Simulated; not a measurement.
C$_{2}$H$_{4}$N, charge -1, singlet, at a GFN2-xTB geometry (a gas-phase anion, which may not be bound at this level); the program with CAM-B3LYP/def2-SVP.

The input:
Input:
```yaml
crystal:
  periodic: [false, false, false]
  atoms:
    - {symbol: C, position_ang: [-0.16079522, -0.43123962, 0.82496890]}
    - {symbol: N, position_ang: [-0.04690199, 0.84606507, 0.03823031]}
    - {symbol: C, position_ang: [-0.06119334, -0.43157791, -0.65959021]}
    - {symbol: H, position_ang: [0.89857707, 1.26186457, 0.00389369]}
    - {symbol: H, position_ang: [-0.96343833, -0.59326471, -1.26661453]}
    - {symbol: H, position_ang: [0.87775281, -0.71036885, 1.24431280]}
    - {symbol: H, position_ang: [0.84735364, -0.70378134, -1.24147629]}
basis:
  gaussian:
    orbitals: def2-SVP
hamiltonian:
  xc: cam_b3lyp
total_charge: -1
```

Problem. Write the output that the program gives for this input, abridged.

Solution. 
```
Functional definition: CAM-B3LYP
720 factors; their error is unknown
170 factors; integrals over basis functions are off by at most 1.0e-5 eV
mean field evaluation 1: about -3619.5116 eV, gradient 2.0e1 eV
mean field evaluation 2: about -3620.0378 eV, gradient 1.5e1 eV
mean field evaluation 4: about -3620.5932 eV, gradient 3.5e-1 eV
mean field evaluation 8: about -3620.5697 eV, gradient 3.3e-1 eV
mean field evaluation 16: about -3620.5699 eV, gradient 7.3e-5 eV
mean field -3620.56992680 eV, -133.0534906994 hartree, gradient 7.3e-5 eV, S^2 0.000000; 0 other end points of the search recorded, 0 dependent functions left out
reference -3620.57002634 eV, -133.0534943575 hartree; 12, 12 occupied and 50, 50 virtual orbitals, 720 factors
Total energy: -3620.57002634 eV, -133.0534943575 hartree
```
